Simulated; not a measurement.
Relaxation of RbF (multiplicity 1; pre-relaxed with PBE0/def2-TZVP with def2 ECPs). Method: frozen-core CCSD(T)/def2-TZVP with def2 ECPs, unrestricted.

Input:
```yaml
crystal:
  periodic: [false, false, false]
  atoms:
    - { symbol: Rb, position_ang: [-0.625928, -0.49884, -0.852952] }
    - { symbol: F, position_ang: [0.625928, 0.49884, 0.852952] }
basis:
  gaussian: { orbitals: def2-TZVP }
correlation:
  method: ccsd_t
scf:
  omitted_lower_state_checks: [cluster_reference, increment]
magnetization:
  spin_polarized: true
  initial_magnetization: 0
relax:
  f_tol: 0.004
  max_steps: 150
  escape_saddle: false
```

Output:

```
[...]
perturbative tasks: 25088 of 31360
perturbative tasks: 26656 of 31360
perturbative tasks: 28224 of 31360
perturbative tasks: 29792 of 31360
perturbative correction -0.22737356 eV, -0.0083558243 hartree
the calculation of the forces begins
relax step   1: F+E_penalty+E_count = -3365.25219859 eV  Δ(F+E_penalty+E_count) = +0.000e0 eV  max|allowed force component| = 1.151e-1 eV/Å  Δτ_max = 0.0000 Å  (29 SCF iters, accepted)
these checks for a lower state are left out or cut short: starts, cluster_reference, orbital_swaps, neighbouring_geometries, increment
integrals: 0.05 GiB planned
562 factors; integrals over basis functions are off by at most 3.5e-4 eV
mean field: 0.11 GiB planned
mean field evaluation 16: about -3355.6906 eV, gradient 2.5e-2 eV
mean field -3355.69065439 eV, -123.3193569798 hartree, gradient 3.0e-6 eV, S^2 0.000000; 0 other end points of the search recorded, 0 dependent functions left out
1 core orbitals not correlated
reference -3355.69065439 eV, -123.3193569798 hartree; 8, 8 occupied and 55, 55 virtual orbitals, 562 factors
densities: 0.35 GiB planned
second order -9.24979032 eV of doubles, -0.00000000 eV of singles
coupled cluster: 0.27 GiB planned
cycle   1  -9.11303939 eV  change    1.4e-1 eV  update   7.7e-2  0.20 s
cycle   2  -9.28341907 eV  change   -1.7e-1 eV  update   2.9e-2  0.18 s
cycle   3  -9.33459364 eV  change   -5.1e-2 eV  update   1.5e-2  0.19 s
cycle   4  -9.33786907 eV  change   -3.3e-3 eV  update   5.5e-3  0.20 s
cycle   5  -9.33502226 eV  change    2.8e-3 eV  update   3.1e-3  0.21 s
cycle   6  -9.33456849 eV  change    4.5e-4 eV  update   1.3e-3  0.19 s
cycle   7  -9.33483092 eV  change   -2.6e-4 eV  update   5.5e-4  0.19 s
cycle   8  -9.33484194 eV  change   -1.1e-5 eV  update   2.7e-4  0.19 s
cycle   9  -9.33477055 eV  change    7.1e-5 eV  update   1.2e-4  0.19 s
cycle  10  -9.33478055 eV  change   -1.0e-5 eV  update   5.8e-5  0.20 s
cycle  11  -9.33480524 eV  change   -2.5e-5 eV  update   2.6e-5  0.21 s
cycle  12  -9.33479270 eV  change    1.3e-5 eV  update   1.1e-5  0.19 s
cycle  13  -9.33479005 eV  change    2.7e-6 eV  update   4.2e-6  0.19 s
perturbative tasks: 0 of 31360
perturbative tasks: 1568 of 31360
perturbative tasks: 3136 of 31360
perturbative tasks: 4704 of 31360
perturbative tasks: 6272 of 31360
perturbative tasks: 7840 of 31360
perturbative tasks: 9408 of 31360
perturbative tasks: 10976 of 31360
perturbative tasks: 12544 of 31360
perturbative tasks: 14112 of 31360
perturbative tasks: 15680 of 31360
perturbative tasks: 17248 of 31360
perturbative tasks: 18816 of 31360
perturbative tasks: 20384 of 31360
perturbative tasks: 21952 of 31360
perturbative tasks: 23520 of 31360
perturbative tasks: 25088 of 31360
perturbative tasks: 26656 of 31360
perturbative tasks: 28224 of 31360
perturbative tasks: 29792 of 31360
perturbative correction -0.22756515 eV, -0.0083628650 hartree
the calculation of the forces begins
relax step   2: F+E_penalty+E_count = -3365.25300959 eV  Δ(F+E_penalty+E_count) = -8.110e-4 eV  max|allowed force component| = 7.535e-2 eV/Å  Δτ_max = 0.0167 Å  (28 SCF iters, accepted)
these checks for a lower state are left out or cut short: starts, cluster_reference, orbital_swaps, neighbouring_geometries, increment
integrals: 0.05 GiB planned
562 factors; integrals over basis functions are off by at most 3.5e-4 eV
mean field: 0.11 GiB planned
mean field -3355.69046647 eV, -123.3193500742 hartree, gradient 6.4e-7 eV, S^2 0.000000; 0 other end points of the search recorded, 0 dependent functions left out
1 core orbitals not correlated
reference -3355.69046647 eV, -123.3193500742 hartree; 8, 8 occupied and 55, 55 virtual orbitals, 562 factors
densities: 0.35 GiB planned
second order -9.25048272 eV of doubles, -0.00000000 eV of singles
coupled cluster: 0.27 GiB planned
cycle   1  -9.11441708 eV  change    1.4e-1 eV  update   7.6e-2  0.28 s
cycle   2  -9.28464515 eV  change   -1.7e-1 eV  update   2.9e-2  0.27 s
cycle   3  -9.33562051 eV  change   -5.1e-2 eV  update   1.5e-2  0.28 s
cycle   4  -9.33882594 eV  change   -3.2e-3 eV  update   5.4e-3  0.27 s
cycle   5  -9.33600242 eV  change    2.8e-3 eV  update   3.0e-3  0.28 s
cycle   6  -9.33556351 eV  change    4.4e-4 eV  update   1.3e-3  0.27 s
cycle   7  -9.33582307 eV  change   -2.6e-4 eV  update   5.4e-4  0.28 s
cycle   8  -9.33583189 eV  change   -8.8e-6 eV  update   2.7e-4  0.28 s
cycle   9  -9.33576147 eV  change    7.0e-5 eV  update   1.1e-4  0.27 s
cycle  10  -9.33577236 eV  change   -1.1e-5 eV  update   5.7e-5  0.27 s
cycle  11  -9.33579632 eV  change   -2.4e-5 eV  update   2.5e-5  0.27 s
cycle  12  -9.33578372 eV  change    1.3e-5 eV  update   1.1e-5  0.26 s
cycle  13  -9.33578109 eV  change    2.6e-6 eV  update   4.1e-6  0.27 s
perturbative tasks: 0 of 31360
perturbative tasks: 1568 of 31360
perturbative tasks: 3136 of 31360
perturbative tasks: 4704 of 31360
perturbative tasks: 6272 of 31360
perturbative tasks: 7840 of 31360
perturbative tasks: 9408 of 31360
perturbative tasks: 10976 of 31360
perturbative tasks: 12544 of 31360
perturbative tasks: 14112 of 31360
perturbative tasks: 15680 of 31360
perturbative tasks: 17248 of 31360
perturbative tasks: 18816 of 31360
perturbative tasks: 20384 of 31360
perturbative tasks: 21952 of 31360
perturbative tasks: 23520 of 31360
perturbative tasks: 25088 of 31360
perturbative tasks: 26656 of 31360
perturbative tasks: 28224 of 31360
perturbative tasks: 29792 of 31360
perturbative correction -0.22748034 eV, -0.0083597482 hartree
the calculation of the forces begins
mean field evaluation 32: about -3355.6867 eV, gradient 2.6e-2 eV
relax step   3: F+E_penalty+E_count = -3365.25372790 eV  Δ(F+E_penalty+E_count) = -7.183e-4 eV  max|allowed force component| = 3.041e-3 eV/Å  Δτ_max = 0.0072 Å  (30 SCF iters, accepted)
these checks for a lower state are left out or cut short: cluster_reference, increment
integrals: 0.05 GiB planned
562 factors; integrals over basis functions are off by at most 3.5e-4 eV
mean field: 0.11 GiB planned
mean field -3355.69046647 eV, -123.3193500742 hartree, gradient 6.4e-7 eV, S^2 0.000000; 1 other end points of the search recorded, 0 dependent functions left out
1 core orbitals not correlated
reference -3355.69046647 eV, -123.3193500742 hartree; 8, 8 occupied and 55, 55 virtual orbitals, 562 factors
densities: 0.35 GiB planned
second order -9.25048272 eV of doubles, -0.00000000 eV of singles
coupled cluster: 0.27 GiB planned
cycle   1  -9.11441708 eV  change    1.4e-1 eV  update   7.6e-2  0.20 s
cycle   2  -9.28464515 eV  change   -1.7e-1 eV  update   2.9e-2  0.26 s
cycle   3  -9.33562051 eV  change   -5.1e-2 eV  update   1.5e-2  0.23 s
cycle   4  -9.33882594 eV  change   -3.2e-3 eV  update   5.4e-3  0.24 s
cycle   5  -9.33600242 eV  change    2.8e-3 eV  update   3.0e-3  0.26 s
cycle   6  -9.33556351 eV  change    4.4e-4 eV  update   1.3e-3  0.24 s
cycle   7  -9.33582307 eV  change   -2.6e-4 eV  update   5.4e-4  0.24 s
cycle   8  -9.33583189 eV  change   -8.8e-6 eV  update   2.7e-4  0.24 s
cycle   9  -9.33576147 eV  change    7.0e-5 eV  update   1.1e-4  0.24 s
cycle  10  -9.33577236 eV  change   -1.1e-5 eV  update   5.7e-5  0.24 s
cycle  11  -9.33579632 eV  change   -2.4e-5 eV  update   2.5e-5  0.25 s
cycle  12  -9.33578372 eV  change    1.3e-5 eV  update   1.1e-5  0.26 s
cycle  13  -9.33578109 eV  change    2.6e-6 eV  update   4.1e-6  0.27 s
perturbative tasks: 0 of 31360
perturbative tasks: 1568 of 31360
perturbative tasks: 3136 of 31360
perturbative tasks: 4704 of 31360
perturbative tasks: 6272 of 31360
perturbative tasks: 7840 of 31360
perturbative tasks: 9408 of 31360
perturbative tasks: 10976 of 31360
perturbative tasks: 12544 of 31360
perturbative tasks: 14112 of 31360
perturbative tasks: 15680 of 31360
perturbative tasks: 17248 of 31360
perturbative tasks: 18816 of 31360
perturbative tasks: 20384 of 31360
perturbative tasks: 21952 of 31360
perturbative tasks: 23520 of 31360
perturbative tasks: 25088 of 31360
perturbative tasks: 26656 of 31360
perturbative tasks: 28224 of 31360
perturbative tasks: 29792 of 31360
perturbative correction -0.22748034 eV, -0.0083597482 hartree
the calculation of the forces begins
Total energy: -3365.25372790 eV, -123.6707934493 hartree
Atom 0 at    -0.631043    -0.502917    -0.859922 Å, force    -0.002232    -0.001779    -0.003041 eV/Å
Atom 1 at     0.631043     0.502917     0.859922 Å, force     0.002232     0.001779     0.003041 eV/Å
Dipole moment:    -1.035002    -0.824856    -1.410397 e Å
Checks for a lower state left out: cluster_reference, increment
```

Vibrations at the relaxed geometry, end of the output:

```
perturbative tasks: 1568 of 31360
perturbative tasks: 3136 of 31360
perturbative tasks: 4704 of 31360
perturbative tasks: 6272 of 31360
perturbative tasks: 7840 of 31360
perturbative tasks: 9408 of 31360
perturbative tasks: 10976 of 31360
perturbative tasks: 12544 of 31360
perturbative tasks: 14112 of 31360
perturbative tasks: 15680 of 31360
perturbative tasks: 17248 of 31360
perturbative tasks: 18816 of 31360
perturbative tasks: 20384 of 31360
perturbative tasks: 21952 of 31360
perturbative tasks: 23520 of 31360
perturbative tasks: 25088 of 31360
perturbative tasks: 26656 of 31360
perturbative tasks: 28224 of 31360
perturbative tasks: 29792 of 31360
perturbative correction -0.22746592 eV, -0.0083592185 hartree
the calculation of the forces begins
Total energy: -3365.25372635 eV, -123.6707933926 hartree
Atom 0 at    -0.631043    -0.502917    -0.859922 Å, force    -0.002239    -0.001785    -0.003052 eV/Å
Atom 1 at     0.631043     0.502917     0.859922 Å, force     0.002239     0.001785     0.003052 eV/Å
Dipole moment:    -1.035002    -0.824856    -1.410397 e Å
Vibrations: 367.64 cm⁻¹, zero-point energy 0.022791 eV
Checks for a lower state left out: cluster_reference, increment
```

Outcome: the intended bonds are there; minimum. Frozen orbitals beyond the core potentials: 1. Spin–orbit coupling is left out, which matters for heavy atoms. No other multiplicity that converged ends lower. <S²> of the reference = 0.00. Bonds are judged by distance (1.2 times the sum of covalent radii, 1.32 for bridging hydrogen, 1.5 where pieces are held stiffly; atoms across a flat four-ring of two O, N, S or halogen bridges, and doubly bridged s-block atoms, are not joined).
